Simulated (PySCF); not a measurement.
PBE0-D3(BJ)/def2-SVP geometry optimisation, gas phase with PySCF 2.14 and geomeTRIC: Mn(CO)5, charge 0, multiplicity 2. Start (GFN2-xTB, shaken):

```
11

Mn   -0.0006    0.0051   -0.0615
C    -0.0194   -0.0179    1.7614
O    -0.0089   -0.0014    2.9123
C     1.7556    0.0159   -0.4254
O     2.8715    0.0025   -0.7132
C     0.0086    1.7469   -0.4346
O    -0.0283    2.8530   -0.7359
C    -1.7677   -0.0210   -0.4373
O    -2.8649   -0.0075   -0.7687
C    -0.0026   -1.7623   -0.4457
O    -0.0137   -2.8712   -0.7540
```

```
step  E − E(start) / kcal mol⁻¹  largest force / Eh bohr⁻¹
   0                       0.00                    0.04043
   1                      -2.19                    0.01710
   2                      -3.73                    0.01160
   3                      -4.15                    0.01193
   4                      -4.38                    0.01081
   5                      -5.14                    0.00386
   6                      -5.34                    0.00277
   7                      -5.39                    0.00269
   8                      -5.42                    0.00031
   9                      -5.42                    0.00020
```

The optimisation met its thresholds. End point:

```
11

Mn   -0.0051   -0.0045   -0.2326
C    -0.0183   -0.0111    1.5731
O    -0.0264   -0.0153    2.7174
C     1.8247    0.0051   -0.4409
O     2.9603    0.0117   -0.5573
C    -0.0111    1.8243   -0.4516
O    -0.0135    2.9592   -0.5751
C    -1.8315   -0.0127   -0.4679
O    -2.9653   -0.0195   -0.6011
C     0.0051   -1.8309   -0.4662
O     0.0107   -2.9646   -0.6004
```

Metal–donor distances, start → end: C2 1.823 → 1.806 Å, C4 1.794 → 1.842 Å, C6 1.781 → 1.842 Å, C8 1.807 → 1.842 Å, C10 1.809 → 1.841 Å.

No frequencies were computed, so the end point may be a saddle point.

The job took 5.6 min on one thread of Arm Neoverse V1 (shared host), with 171 basis functions and a peak of 0.91 GiB, launched as `OMP_NUM_THREADS=1 python lf_run.py task.json out`.
